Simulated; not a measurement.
Species: Ds18+. Configuration: [Rn] 5f3 6d1 7s2 (not the ground configuration).

Calculated with a radial shooting solver on a logarithmic mesh with Libxc functionals: Dirac Kohn-Sham, BLYP, spin-unpolarised, spherical densities, finite nucleus; open shells are shared between the two j in proportion to 2j + 1; Fermi nuclear charge, rms radius 6.05 fm (estimated from 0.836 A^(1/3) + 0.57 fm).

Energy parts (hartree):
part                        energy
total                  -44929.2417
kinetic                 62928.9135
electron-nucleus      -121774.9214
Hartree                 14575.0826
exchange-correlation     -658.3164

Orbitals (lengths in bohr, moments of r in powers of bohr; <r^-3> diverges for s and p1/2):
| orbital | occ. | eigenvalue (hartree) | <r> | <r^-3> |
|---|---|---|---|---|
| 1s1/2 | 2 | -6712.735 | 0.01017 | - |
| 2s1/2 | 2 | -1365.235 | 0.04172 | - |
| 2p1/2 | 2 | -1330.021 | 0.03253 | - |
| 2p3/2 | 4 | -970.4907 | 0.04556 | 69070 |
| 3s1/2 | 2 | -376.4427 | 0.1103 | - |
| 3p1/2 | 2 | -359.1705 | 0.1021 | - |
| 3p3/2 | 4 | -272.6002 | 0.1253 | 18620 |
| 3d3/2 | 4 | -245.3598 | 0.1069 | 3367 |
| 3d5/2 | 6 | -230.2260 | 0.1132 | 2277 |
| 4s1/2 | 2 | -118.2638 | 0.2364 | - |
| 4p1/2 | 2 | -109.8529 | 0.2319 | - |
| 4p3/2 | 4 | -85.26092 | 0.2743 | 5439 |
| 4d3/2 | 4 | -72.11116 | 0.2657 | 960.9 |
| 4d5/2 | 6 | -68.04995 | 0.2771 | 626.9 |
| 4f5/2 | 6 | -50.83591 | 0.2561 | 170.2 |
| 4f7/2 | 8 | -49.64279 | 0.2613 | 154.8 |
| 5s1/2 | 2 | -41.87372 | 0.4639 | - |
| 5p1/2 | 2 | -38.10836 | 0.4707 | - |
| 5p3/2 | 4 | -30.81467 | 0.5465 | 1636 |
| 5d3/2 | 4 | -25.20228 | 0.5705 | 268.8 |
| 5d5/2 | 6 | -24.08432 | 0.5912 | 174.3 |
| 5f5/2 | 1.28571 | -17.29150 | 0.6414 | 39.74 |
| 5f7/2 | 1.71429 | -17.01770 | 0.6513 | 36.04 |
| 6s1/2 | 2 | -18.02847 | 0.8601 | - |
| 6p1/2 | 2 | -16.44898 | 0.8921 | - |
| 6p3/2 | 4 | -14.14505 | 1.017 | 526.5 |
| 6d3/2 | 0.4 | -11.85941 | 1.105 | 82.92 |
| 6d5/2 | 0.6 | -11.51382 | 1.137 | 54.36 |
| 7s1/2 | 2 | -9.85109 | 1.459 | - |

The highest occupied level is 7s1/2 at -268.06 eV. The density falls to 0.001 e/bohr^3 at r = 2.55 bohr. Summed over all electrons, <r^2> = 24.51 bohr^2, which gives a Langevin (diamagnetic) susceptibility term of -19.4 x 10^-6 cm^3/mol.

Time and hardware: the calculation behind this needed 0.19 s (wall time) on one thread (processor not recorded).
